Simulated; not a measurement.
Values are calculated unless marked as measured or tabulated.
Sn+, configuration [Kr] 4d8 5s2 5p1 5d2 (not the ground configuration). Code: a radial shooting solver on a logarithmic mesh with Libxc functionals. Model: scalar-relativistic Kohn-Sham, r2SCAN, spin-unpolarised, spherical densities, finite nucleus; meta-GGA in the generalised Kohn-Sham scheme; Fermi nuclear charge, rms radius 4.6519 fm.

Normalised radial functions P(r) = r R(r), r in bohr:

r,4d,5s,5d
0.001167,0.0000,0.0243,0.0000
0.001582,0.0000,0.0315,0.0000
0.002127,0.0000,0.0403,0.0000
0.002882,0.0000,0.0513,0.0000
0.003906,0.0001,0.0644,0.0000
0.005252,0.0002,0.0786,0.0001
0.007117,0.0005,0.0936,0.0001
0.009646,0.0013,0.1064,0.0003
0.01297,0.0029,0.1129,0.0007
0.01758,0.0065,0.1070,0.0016
0.02382,0.0143,0.0807,0.0035
0.03203,0.0301,0.0294,0.0073
0.0434,0.0619,-0.0485,0.0151
0.05882,0.1204,-0.1336,0.0293
0.07909,0.2137,-0.1832,0.0520
0.1072,0.3480,-0.1458,0.0845
0.1453,0.4932,0.0055,0.1192
0.1953,0.5723,0.1969,0.1370
0.2647,0.4783,0.2713,0.1111
0.3587,0.1269,0.0840,0.0215
0.4823,-0.4006,-0.2544,-0.1076
0.6536,-0.8994,-0.4211,-0.2146
0.8858,-1.0785,-0.1451,-0.2091
1.201,-0.8818,0.3999,-0.0604
1.614,-0.5234,0.7718,0.1744
2.188,-0.2165,0.7517,0.4094
2.965,-0.0594,0.4501,0.5338
3.986,-0.0097,0.1675,0.5093
5.402,-0.0007,0.0337,0.3583
7.321,0.0000,0.0032,0.1712
9.843,0.0000,0.0001,0.0512
13.34,0.0000,0.0000,0.0079

4d: eigenvalue -52.819 eV, 1 radial node at r = 0.388 bohr, <r> = 1.03 bohr, 90 % of the charge inside 1.58 bohr. 5s: eigenvalue -26.861 eV, 4 radial nodes at r = 0.0363, 0.144, 0.387, 0.965 bohr, <r> = 2.07 bohr, 90 % of the charge inside 3.00 bohr. 5d: eigenvalue -5.720 eV, 2 radial nodes at r = 0.378, 1.30 bohr, <r> = 3.97 bohr, 90 % of the charge inside 6.02 bohr.

Run time: the run behind this took 0.15 s of wall time on one thread (processor not recorded).
